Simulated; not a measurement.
P2+, 13 electrons, occupied as [Ne] 3s2 3p1. Calculated with a radial shooting solver on a logarithmic mesh with Libxc functionals: non-relativistic Kohn-Sham, SCAN, spin-unpolarised, spherical densities, point nucleus; meta-GGA in the generalised Kohn-Sham scheme.

X-ray form factor f0, the Fourier transform of the density (f0(0) = 13):

sin(theta)/lambda (1/angstrom),f0 (electrons)
0.05,12.749
0.1,12.078
0.15,11.177
0.2,10.240
0.25,9.394
0.3,8.680
0.4,7.568
0.5,6.654
0.6,5.799
0.8,4.260
1,3.108
1.25,2.218
1.5,1.742
2,1.330

Cost: the calculation behind this took 0.13 s (wall time) on one thread of Arm Neoverse N1. The host was shared, so the time is rough.
